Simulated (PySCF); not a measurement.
silver atom (Ag), doublet (core potentials on Ag); CASSCF(7,8)/def2-SVP run with PySCF.

Starting point, a job that works:

PySCF was given this input:
```python
from pyscf import gto, scf, mcscf
import numpy

mol = gto.Mole()
mol.atom = '''
    Ag    0.00000000    0.00000000    0.00000000
'''
mol.basis = 'def2-svp'
mol.ecp = {'Ag': 'def2-svp'}
mol.spin = 1
mol.verbose = 4
mol.build()

mf = scf.ROHF(mol)
mf.kernel()
mc = mcscf.CASSCF(mf, 8, 7)
mc.fix_spin_(ss=0.75)
mc.kernel()
occ = numpy.linalg.eigvalsh(mc.fcisolver.make_rdm1(mc.ci, mc.ncas, mc.nelecas))[::-1]
ss = mc.fcisolver.spin_square(mc.ci, mc.ncas, mc.nelecas)[0]
print('natural occupations', occ.round(4), ' <S^2>', round(ss, 4))
```

It converges to -146.13354 Eh.

Edit:
```diff
 mf.kernel()
-mc = mcscf.CASSCF(mf, 8, 7)
+mc = mcscf.CASSCF(mf, 8, 8)
 mc.fix_spin_(ss=0.75)
```

What does the program do after this edit?

The active electrons leave an odd number for the core. The run stops with an error: `AssertionError`.

Edit:
```diff
 mf.kernel()
-mc = mcscf.CASSCF(mf, 8, 7)
+mc = mcscf.CASSCF(mf, 7, 8)
 mc.fix_spin_(ss=0.75)
```

Predict the outcome of the edited job.

The numbers of orbitals and electrons are swapped; PySCF takes orbitals first. The run stops with an error: `AssertionError`.
